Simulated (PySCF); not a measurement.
## Steps of a relaxation of Ra(CCH)2

Ra(CCH)2 (singlet). PySCF 2.14.0, RKS TPSS, Ra CRENBL with ECP78, C def2-SVP, H def2-SVP; non-relativistic Hamiltonian with scalar-relativistic core potentials where named; density fitting; no spin-orbit coupling. Origin of the start: displaced along the imaginary mode. Columns: position (Å) and force (eV/Å). Energies are counted from the last step; some of the 32 steps are shown. Forces carry noise of the integration grid, about 0.01 to 0.03 eV/Å.

Run from Python with OMP_NUM_THREADS=2. Where DIIS fails, smearing, a level shift and second-order steps follow.
It took 2.3 min on 2 threads of Arm Neoverse V1, with other jobs on the host, from the converged density of the start.

```xyz
7
step 0  E = 0.354 eV
Ra   -0.0264    0.0055    0.0000    -0.14    0.03    0.00
C     0.2447   -0.0513    2.8050    -0.25    0.05    1.55
C     0.0169   -0.0036    4.0499     0.24   -0.05   -1.26
H    -0.1563    0.0328    5.1296     0.08   -0.02   -0.50
C     0.2447   -0.0513   -2.8050    -0.25    0.05   -1.55
C     0.0169   -0.0036   -4.0499     0.24   -0.05    1.26
H    -0.1563    0.0328   -5.1296     0.08   -0.02    0.50
```

```xyz
7
step 10  E = 0.040 eV
Ra   -1.0352    0.2172    0.0000    -0.05    0.01    0.00
C     0.2326   -0.0488    2.3650    -0.06    0.01    0.46
C     0.1708   -0.0358    3.6128     0.11   -0.02   -0.21
H     0.2063   -0.0433    4.6976    -0.02    0.01   -0.20
C     0.2326   -0.0488   -2.3650    -0.06    0.01   -0.46
C     0.1708   -0.0358   -3.6128     0.11   -0.02    0.21
H     0.2063   -0.0433   -4.6976    -0.02    0.01    0.20
```

```xyz
7
step 21  E = 0.007 eV
Ra   -1.3915    0.2919    0.0000     0.03   -0.01    0.00
C    -0.0543    0.0114    2.3471     0.03   -0.01    0.22
C     0.2666   -0.0559    3.5490    -0.03    0.01   -0.16
H     0.5755   -0.1207    4.5837    -0.01    0.00   -0.09
C    -0.0543    0.0114   -2.3471     0.03   -0.01   -0.22
C     0.2666   -0.0559   -3.5490    -0.03    0.01    0.16
H     0.5755   -0.1207   -4.5837    -0.01    0.00    0.08
```

Where does the relaxation end?

It converges at step 31 in C2v:
```xyz
7
step 31  E = 0
Ra   -1.6244    0.3407    0.0000
C    -0.2246    0.0471    2.3037
C     0.3207   -0.0673    3.4143
H     0.8082   -0.1696    4.3721
C    -0.2246    0.0471   -2.3037
C     0.3207   -0.0673   -3.4143
H     0.8082   -0.1696   -4.3721
```

How did the contacts change?


| contact | start (Å) | end (Å) |
| --- | --- | --- |
| Ra1–C2 (CCH) | 2.819 | 2.712 |
| Ra1–C5 (CCH) | 2.819 | 2.712 |


No frequency check is given that shows the relaxed geometry to be a minimum.
